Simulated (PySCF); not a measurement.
PySCF input (TPSS/def2-TZVPD):

```python
from pyscf import gto, scf, dft

mol = gto.M(
    atom='''
    K    -0.00000000   -0.00000000   -1.34814124
    Cl    0.00000000    0.00000000    1.50674609
    ''',
    basis='def2-tzvpd',
    charge=-1,
    spin=1,
    symmetry='C2v',
    verbose=4,
)

mf = dft.UKS(mol, xc='tpss').density_fit(auxbasis='def2-universal-jkfit')
mf.grids.level = 3
mf.conv_tol = 1e-9
mf.max_cycle = 100
mf.max_memory = 1500
mf.kernel()
if not mf.converged:
    mf = mf.newton()
    mf.kernel(mf.make_rdm1())
mf.analyze()
```

End of the output:

```
Extra cycle  E= -1060.27443741321  delta_E= -2.05e-12  |g|= 1.9e-06  |ddm|= 1.44e-05
converged SCF energy = -1060.27443741321  <S^2> = 0.7500603  2S+1 = 2.0000603
**** SCF Summaries ****
Total Energy =                       -1060.274437413207124
Nuclear Repulsion Energy =              59.870747728303513
One-electron Energy =                -1586.361765676231244
Two-electron Energy =                  466.216580534720549
Two-electron Coulomb Energy =          528.137930422699355
DFT Exchange-Correlation Energy =      -61.921349887978820
HOMO-LUMO gap [eV] =                    -0.310383759766163
Wave-function symmetry = A1
alpha occupancy for each irrep:     A1   A2   B1   B2
                                    11    0    4    4
beta  occupancy for each irrep:     A1   A2   B1   B2
                                    10    0    4    4
**** MO energy ****
alpha MO #1 (A1 #1), energy= -129.047083270233 occ= 1
alpha MO #2 (A1 #2), energy= -100.739501859394 occ= 1
alpha MO #3 (A1 #3), energy= -12.8142844209164 occ= 1
alpha MO #4 (B1 #1), energy= -10.1729189637294 occ= 1
alpha MO #5 (B2 #1), energy= -10.1729189637295 occ= 1
alpha MO #6 (A1 #4), energy= -10.1721015793574 occ= 1
alpha MO #7 (A1 #5), energy= -8.98955085671583 occ= 1
alpha MO #8 (A1 #6), energy= -6.76247157695503 occ= 1
alpha MO #9 (B1 #2), energy= -6.76219689282432 occ= 1
alpha MO #10 (B2 #2), energy= -6.76219689282433 occ= 1
alpha MO #11 (A1 #7), energy= -1.16495492766625 occ= 1
alpha MO #12 (B1 #3), energy= -0.558390298347113 occ= 1
alpha MO #13 (B2 #3), energy= -0.558390298347108 occ= 1
alpha MO #14 (A1 #8), energy= -0.555335263468244 occ= 1
alpha MO #15 (A1 #9), energy= -0.493721896912913 occ= 1
alpha MO #16 (A1 #10), energy= -0.0726267497576885 occ= 1
alpha MO #17 (B1 #4), energy= -0.0646101182821628 occ= 1
alpha MO #18 (B2 #4), energy= -0.064610118282161 occ= 1
alpha MO #19 (A1 #11), energy= 0.031056997904372 occ= 1
alpha MO #20 (B1 #5), energy= 0.0649469524895299 occ= 0
alpha MO #21 (B2 #5), energy= 0.0649469524895281 occ= 0
alpha MO #22 (A1 #12), energy= 0.0830667803461083 occ= 0
alpha MO #23 (A1 #13), energy= 0.111276236157067 occ= 0
alpha MO #24 (B1 #6), energy= 0.139733691886612 occ= 0
alpha MO #25 (B2 #6), energy= 0.139733691886617 occ= 0
alpha MO #26 (A1 #14), energy= 0.146476571658706 occ= 0
alpha MO #27 (A2 #1), energy= 0.167082602308189 occ= 0
alpha MO #28 (A1 #15), energy= 0.167086576601875 occ= 0
alpha MO #29 (A1 #16), energy= 0.168404783879892 occ= 0
alpha MO #30 (B1 #7), energy= 0.180069561916785 occ= 0
alpha MO #31 (B2 #7), energy= 0.180069561916785 occ= 0
alpha MO #32 (B1 #8), energy= 0.209466824540817 occ= 0
alpha MO #33 (B2 #8), energy= 0.209466824540826 occ= 0
alpha MO #34 (A1 #17), energy= 0.24583937922495 occ= 0
alpha MO #35 (A2 #2), energy= 0.34496009758849 occ= 0
alpha MO #36 (A1 #18), energy= 0.344960507251358 occ= 0
alpha MO #37 (A1 #19), energy= 0.347729859396336 occ= 0
alpha MO #38 (B1 #9), energy= 0.353968339159916 occ= 0
alpha MO #39 (B2 #9), energy= 0.35396833915992 occ= 0
alpha MO #40 (A2 #3), energy= 0.355004115096028 occ= 0
alpha MO #41 (A1 #20), energy= 0.355005824969826 occ= 0
alpha MO #42 (A1 #21), energy= 0.355033570480043 occ= 0
alpha MO #43 (A1 #22), energy= 0.413897856533932 occ= 0
alpha MO #44 (B1 #10), energy= 0.417171010436535 occ= 0
alpha MO #45 (B2 #10), energy= 0.417171010436533 occ= 0
alpha MO #46 (B1 #11), energy= 0.641645545452461 occ= 0
alpha MO #47 (B2 #11), energy= 0.641645545452482 occ= 0
alpha MO #48 (A1 #23), energy= 0.667955305078067 occ= 0
alpha MO #49 (B1 #12), energy= 0.762952064189072 occ= 0
alpha MO #50 (B2 #12), energy= 0.762952064189077 occ= 0
alpha MO #51 (A2 #4), energy= 0.771098051147489 occ= 0
alpha MO #52 (A1 #24), energy= 0.771111279309069 occ= 0
alpha MO #53 (A1 #25), energy= 0.775205388862289 occ= 0
alpha MO #54 (B1 #13), energy= 0.811075034420778 occ= 0
alpha MO #55 (B2 #13), energy= 0.811075034420782 occ= 0
alpha MO #56 (A1 #26), energy= 0.930804967302489 occ= 0
alpha MO #57 (A1 #27), energy= 1.13952443943696 occ= 0
alpha MO #58 (A1 #28), energy= 1.17234798688769 occ= 0
alpha MO #59 (A2 #5), energy= 1.21962273939378 occ= 0
alpha MO #60 (A1 #29), energy= 1.21962539920301 occ= 0
alpha MO #61 (B1 #14), energy= 1.24735443083442 occ= 0
alpha MO #62 (B2 #14), energy= 1.24735443083441 occ= 0
alpha MO #63 (A1 #30), energy= 1.33061749685867 occ= 0
alpha MO #64 (A2 #6), energy= 2.09243012115214 occ= 0
alpha MO #65 (A1 #31), energy= 2.09258712762476 occ= 0
alpha MO #66 (B1 #15), energy= 2.13137381713921 occ= 0
alpha MO #67 (B2 #15), energy= 2.13137381713921 occ= 0
alpha MO #68 (A1 #32), energy= 2.15588056028243 occ= 0
alpha MO #69 (A2 #7), energy= 2.28885397362261 occ= 0
alpha MO #70 (A1 #33), energy= 2.28885571151436 occ= 0
alpha MO #71 (B1 #16), energy= 2.2919880767594 occ= 0
alpha MO #72 (B2 #16), energy= 2.2919880767594 occ= 0
alpha MO #73 (B1 #17), energy= 2.30233552127774 occ= 0
alpha MO #74 (B2 #17), energy= 2.30233552127774 occ= 0
alpha MO #75 (A1 #34), energy= 2.35705893918989 occ= 0
alpha MO #76 (B1 #18), energy= 2.50242156461622 occ= 0
alpha MO #77 (B2 #18), energy= 2.50242156461625 occ= 0
alpha MO #78 (A1 #35), energy= 2.63218271987848 occ= 0
alpha MO #79 (B1 #19), energy= 10.891664338503 occ= 0
alpha MO #80 (B2 #19), energy= 10.8916643385031 occ= 0
alpha MO #81 (A1 #36), energy= 10.98812210447 occ= 0
alpha MO #82 (A1 #37), energy= 24.894531262206 occ= 0
beta  MO #1 (A1 #1), energy= -129.04689393596 occ= 1
beta  MO #2 (A1 #2), energy= -100.739411470481 occ= 1
beta  MO #3 (A1 #3), energy= -12.8140935885632 occ= 1
beta  MO #4 (B1 #1), energy= -10.1727569419701 occ= 1
beta  MO #5 (B2 #1), energy= -10.1727569419702 occ= 1
beta  MO #6 (A1 #4), energy= -10.1717923292688 occ= 1
beta  MO #7 (A1 #5), energy= -8.98947696774012 occ= 1
beta  MO #8 (A1 #6), energy= -6.76227374059937 occ= 1
beta  MO #9 (B1 #2), energy= -6.76213285754572 occ= 1
beta  MO #10 (B2 #2), energy= -6.76213285754573 occ= 1
beta  MO #11 (A1 #7), energy= -1.16393310141229 occ= 1
beta  MO #12 (B1 #3), energy= -0.557382622888651 occ= 1
beta  MO #13 (B2 #3), energy= -0.55738262288865 occ= 1
beta  MO #14 (A1 #8), energy= -0.554212316563149 occ= 1
beta  MO #15 (A1 #9), energy= -0.493190227617291 occ= 1
beta  MO #16 (A1 #10), energy= -0.0720054391296046 occ= 1
beta  MO #17 (B1 #4), energy= -0.0644282453454501 occ= 1
beta  MO #18 (B2 #4), energy= -0.0644282453454466 occ= 1
beta  MO #19 (A1 #11), energy= 0.0196506050239051 occ= 0
beta  MO #20 (B1 #5), energy= 0.0568505296821691 occ= 0
[...]
```
